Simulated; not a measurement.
An input meant for Sr₃S₄⁻ (charge -1, doublet).

```yaml
crystal:
  periodic: [false, false, false]
  atoms:
    - {symbol: Sr, position_ang: [-0.134531, 0.156466, 1.503121]}
    - {symbol: Sr, position_ang: [1.536091, -1.589520, -0.948605]}
    - {symbol: Sr, position_ang: [-1.316067, 1.333919, -1.508192]}
    - {symbol: S, position_ang: [1.865237, -1.894735, 1.797694]}
    - {symbol: S, position_ang: [-2.117360, 2.187397, 1.016322]}
    - {symbol: S, position_ang: [1.419901, 1.204236, -0.945822]}
    - {symbol: S, position_ang: [-1.253271, -1.397762, -0.914519]}
basis:
  gaussian: {orbitals: def2-SVPD}
total_charge: -1
magnetization: {spin_polarized: true, initial_magnetization: 1}
hamiltonian: {xc: {name: HF}, pseudopotentials: {relativity: none}}
correlation: {method: rpa}
kpoints: {mp_grid: {grid: [2, 2, 2]}}
```

```sh
$ dft run in.yaml --threads 4 --pin off --events-out ev --progress --plain --max-ram 4787MiB
```

Q: Predict how the program answers.

A: The program refused the input. The input holds a key that doesn't belong there.
```
Error: invalid value for `basis.gaussian`: such a run doesn't read kpoints; remove what it names
```

Time and hardware: the run behind this (7 atoms in its input) lasted 0.05 s of wall time on 4 threads of AMD EPYC 7B13. The host was shared, and the program was a development build.
